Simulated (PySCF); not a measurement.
**Frontier orbitals and the lowest excitations**

Cu(CO)(OtBu), C5H9CuO2 (singlet state).
Geometry (PBE0-D3(BJ)/def2-SVP, Å), atoms numbered from 1 in this order:
```
atom  x, y, z in Å
Cu1    1.005    0.991    1.978
C2     1.234    1.197    3.739
O3     1.341    1.301    4.862
O4     0.788    0.820    0.237
C5    -0.027   -0.014   -0.522
C6    -1.488    0.147   -0.092
C7     0.132    0.399   -1.987
C8     0.411   -1.470   -0.340
H9    -2.177   -0.456   -0.704
H10   -1.604   -0.162    0.961
H11   -1.782    1.205   -0.170
H12   -0.159    1.454   -2.107
H13   -0.482   -0.217   -2.663
H14    1.188    0.307   -2.283
H15    0.292   -1.766    0.716
H16    1.475   -1.572   -0.603
H17   -0.174   -2.167   -0.961
```

Computed with PySCF 2.14.0, density-fitted response routines, TDDFT wB97X-D/def2-SVPD, vertical, gas phase, core orbitals frozen in the response.

Frontier orbitals with the atoms that hold most of them (Löwdin shares over 4%, at most four atoms; ? is withheld):

```
orbital  ε (eV)                           atoms
 LUMO+2    1.50                  Cu1 75%, C2 6%
 LUMO+1   -0.54         C2 46%, O3 29%, Cu1 21%
   LUMO   -0.60                               ?
   HOMO   -8.36                               ?
 HOMO-1   -8.61   O4 56%, Cu1 12%, C5 9%, C7 9%
 HOMO-2  -10.59   Cu1 61%, O4 11%, C5 6%, C2 5%
 HOMO-3  -10.98  C8 16%, C6 16%, C5 14%, C7 11%
```

Question: Give the leading atoms of the LUMO.

Answer: C2 (bonded to Cu and O) 46%; O3 (bonded to C) 29%; Cu1 (bonded to C and O) 21%.

Question: Which atoms hold the HOMO, and with what shares?

Answer: O4 (bonded to C and Cu) 60%; Cu1 (bonded to C and O) 9%; C5 (bonded to 3 C and O) 9%; C8 (bonded to C and 3 H) 8%. By element: oxygen 60% or more, carbon 17% or more, copper 9%.

Question: How does S1 compare with the orbital gap of 7.76 eV?

Answer: S1 is at 3.54 eV (f = 0.0002), 4.22 eV below the gap, made of HOMO→LUMO (89%). 

Question: Give energy, strength and leading configuration of S1, S3 and S5, and follow the Löwdin shares of the leading atoms from the occupied to the empty orbital.

Answer: 
- S1 (3.54 eV, f 0.0002), HOMO→LUMO (89%): O4 60% → at most 4%, Cu1 9% → 21%, C2 at most 8% → 46%, O3 at most 8% → 29%; the Löwdin share of copper is 9% in HOMO and 21% in LUMO
- S3 (3.77 eV, f 0.0074), HOMO-1→LUMO+1 (84%): O4 56% → at most 4%, Cu1 12% → 21%, C2 at most 9% → 46%, O3 at most 9% → 29%; the Löwdin share of copper is 12% in HOMO-1 and 21% in LUMO+1
- S5 (4.77 eV, f 0.011), HOMO-2→LUMO+1 (73%): Cu1 61% → 21%, O4 11% → at most 4%, C2 5% → 46%, O3 at most 6% → 29%; the Löwdin share of copper is 61% in HOMO-2 and 21% in LUMO+1

Orbitals of the list HOMO-3 to LUMO+2 that lie within 0.01 eV of each other are written together with a slash and their weights summed (≥ marks a lower bound); for degenerate orbitals outside that list single weights are arbitrary.

Löwdin shares depend on the basis, the more so with diffuse functions.

Timing: the TDDFT wB97X-D/def2-SVPD run behind this (17 atoms in its input) needed 2.4 min of wall time on one thread of Arm Neoverse V1, with a peak memory of 1.3 GiB. The host was shared, so the time is rough.
